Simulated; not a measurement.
All-electron atom: Lv6+ in [Rn] 5f14 6d9 7s1 (not the ground configuration). Calculated with a radial shooting solver on a logarithmic mesh with Libxc functionals: scalar-relativistic Kohn-Sham, BLYP, spin-polarised, spherical densities, finite nucleus; open shells are filled with parallel spins first (spin-orbit coupling, left out, can overturn this in heavy ions); Fermi nuclear charge, rms radius 6.12 fm (estimated from 0.836 A^(1/3) + 0.57 fm).

Normalised radial functions P(r) = r R(r), r in bohr:

r	6p down	6d up	7s down
0.0005818	0.0035	0.0000	0.0658
0.0007885	0.0055	0.0000	0.0754
0.00106	0.0086	0.0001	0.0846
0.001437	0.0134	0.0001	0.0932
0.001932	0.0207	0.0002	0.0995
0.002618	0.0321	0.0005	0.1017
0.00352	0.0487	0.0011	0.0971
0.00477	0.0734	0.0023	0.0820
0.006414	0.1069	0.0048	0.0541
0.008692	0.1517	0.0101	0.0099
0.01169	0.2019	0.0203	-0.0456
0.01584	0.2487	0.0402	-0.1037
0.02129	0.2657	0.0743	-0.1385
0.02886	0.2165	0.1297	-0.1198
0.0388	0.0728	0.2008	-0.0282
0.05258	-0.1554	0.2672	0.1125
0.0707	-0.3383	0.2695	0.1938
0.09581	-0.2827	0.1358	0.0961
0.1288	0.0835	-0.1281	-0.1453
0.1746	0.4612	-0.3598	-0.2554
0.2347	0.3023	-0.2691	0.0042
0.3181	-0.3795	0.1883	0.3410
0.4277	-0.6686	0.5383	0.1670
0.5796	0.0273	0.2759	-0.3830
0.7793	0.9576	-0.4382	-0.4490
1.056	1.1718	-0.9744	0.2066
1.42	0.7181	-0.9430	0.8358
1.924	0.2394	-0.5489	0.8536
2.587	0.0431	-0.1961	0.4531
3.507	0.0032	-0.0361	0.1198
4.715	0.0001	-0.0030	0.0141

6p down: eigenvalue -161.58 eV, 4 radial nodes at r = 0.0431, 0.122, 0.271, 0.575 bohr, <r> = 1.04 bohr, 90 % of the charge inside 1.47 bohr. 6d up: eigenvalue -92.398 eV, 3 radial nodes at r = 0.113, 0.285, 0.656 bohr, <r> = 1.33 bohr, 90 % of the charge inside 1.92 bohr. 7s down (empty): eigenvalue -81.560 eV, 6 radial nodes at r = 0.00920, 0.0414, 0.109, 0.234, 0.470, 0.976 bohr, <r> = 1.77 bohr, 90 % of the charge inside 2.48 bohr.

Timing: the calculation behind this took 0.37 s of wall time on one thread (processor not recorded).
